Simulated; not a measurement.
The numbers below are computed, except where a source is named.
Question: Ionisation of neutral lawrencium, [Rn] 5f14 7s2 7p1, to Lr+, [Rn] 5f14 7s2, under several functionals. Scalar-relativistic Kohn-Sham, spin-polarised, spherical densities, finite nucleus; open shells are filled with parallel spins first (spin-orbit coupling, left out, can overturn this in heavy ions); a radial shooting solver on a logarithmic mesh with Libxc functionals. Known Delta-SCF values: Wu-Cohen GGA 3.999 eV; TASK exchange with Perdew-Wang LDA correlation 3.791 eV. What does PBEsol give, and what is its highest occupied eigenvalue?

Answer: 4.012 eV by Delta-SCF; the 7p eigenvalue is -2.125 eV. NIST: 4.96 eV (measured).

Run times: 12 timed runs behind this needed 0.43 to 0.49 s of wall time each (median 0.48 s), on one thread (processor not recorded).
